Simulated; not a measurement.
All-electron atom: Sm I in [Xe] 4f6 6s2.

All-electron calculation, scalar-relativistic Kohn-Sham, r2SCAN, spin-unpolarised, spherical densities, finite nucleus; meta-GGA in the generalised Kohn-Sham scheme; Fermi nuclear charge, rms radius 5.0819 fm. Program: a radial shooting solver on a logarithmic mesh with Libxc functionals.

Energy parts (hartree):
total: -10427.6236
kinetic: 11145.7585
electron-nucleus: -25383.2439
Hartree: 4045.5559
exchange-correlation: -235.6940

Orbitals (lengths in bohr, moments of r in powers of bohr; r(max) is where P^2 peaks):
orbital  occ.  eigenvalue (hartree)   r(max)      <r^2>
1s          2             -1717.867  0.01449  0.0007051
2s          2             -281.4915  0.08211    0.01111
2p          6             -250.9816  0.06636   0.008921
3s          2             -61.96695   0.2333    0.07402
3p          6             -52.37745   0.2288    0.07420
3d         10             -39.39847   0.1879    0.06275
4s          2             -12.45404   0.5395     0.3787
4p          6              -9.28620   0.5629     0.4276
4d         10              -4.82511   0.5875     0.5226
4f          6              -0.08251   0.6131      1.467
5s          2              -1.64196    1.264      2.252
5p          6              -0.88759    1.433      3.123
6s          2              -0.13426    3.743      21.84

The highest occupied level is 4f at -2.245 eV. The electron density at the nucleus is 5.566e+05 e/bohr^3 (large components only). The density falls to 0.001 e/bohr^3 at r = 5.34 bohr. Summed over all electrons, <r^2> = 85.57 bohr^2, which gives a Langevin (diamagnetic) susceptibility term of -67.8 x 10^-6 cm^3/mol.

Cost: the run behind this needed 0.15 s of wall time on one thread (processor not recorded).
